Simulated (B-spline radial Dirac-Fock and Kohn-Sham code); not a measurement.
Model: multi-electron Dirac-Fock with separately optimised hole states, Breit and Lamb-shift corrections added in first order. Program: a radial finite-basis atomic code. Free atoms and ions in their tabulated ground configurations, energies from the vacuum level.

**Question.** Order these levels by binding energy, lowest first.
A. U⁵⁺ 4f7/2
B. Ni 2s
C. Sn²⁺ 3s
D. Ru²⁺ 3p3/2
E. Au⁵⁺ 4s
F. I⁶⁺ 3s

**Answer.** A (447.0 eV), D (494.9 eV), E (850.4 eV), C (914.9 eV), B (1027.0 eV), F (1163.0 eV).

Values without a named source are computed, but for edge energies of neutral atoms, which are taken from tables.
